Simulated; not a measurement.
Values are calculated unless marked as measured or tabulated.
All-electron atom: Er in [Xe] 4f12 6s1 5f1 (not the ground configuration).

Code: a radial shooting solver on a logarithmic mesh with Libxc functionals. Model: Dirac Kohn-Sham, PBE, spin-unpolarised, spherical densities, finite nucleus; open shells are shared between the two j in proportion to 2j + 1; Fermi nuclear charge, rms radius 5.2516 fm.

Energy parts (eV):
| part | energy |
|---|---|
| total | -356419.43 |
| kinetic | 393308.13 |
| electron-nucleus | -881509.51 |
| Hartree | 139377.79 |
| exchange-correlation | -7595.84 |

Orbitals (lengths in bohr, moments of r in powers of bohr; <r^-3> diverges for s and p1/2):
orbital      occ.  eigenvalue (eV)    <r^-3>    <1/r>
1s1/2           2        -57298.81         -    77.54
2s1/2           2        -9624.816         -    18.65
2p1/2           2        -9168.678         -    18.63
2p3/2           4        -8251.824     12190    16.15
3s1/2           2        -2160.181         -    6.826
3p1/2           2        -1959.789         -    6.742
3p3/2           4        -1767.218      2658    6.110
3d3/2           4        -1424.145     452.5    5.995
3d5/2           6        -1382.058     395.5    5.841
4s1/2           2        -429.9197         -    2.855
4p1/2           2        -349.7973         -    2.746
4p3/2           4        -306.4762     598.3    2.527
4d3/2           4        -174.5489     87.17    2.305
4d5/2           6        -166.6773     74.85    2.251
5s1/2           2         -56.6260         -    1.064
5p1/2           2         -35.0653         -   0.9307
5p3/2           4         -29.7095     72.19   0.8528
4f5/2     5.14286          -8.5481     10.88    1.661
4f7/2     6.85714          -7.4643     10.35    1.630
6s1/2           1          -7.2941         -   0.3453
5f5/2    0.428571          -0.4294  0.001165  0.06570
5f7/2    0.571429          -0.4293  0.001346  0.06571

The highest occupied level is 5f7/2 at -0.429 eV. The density falls to 0.001 e/bohr^3 at r = 4.38 bohr.

The run behind this needed 0.23 s of wall time on one thread (processor not recorded).
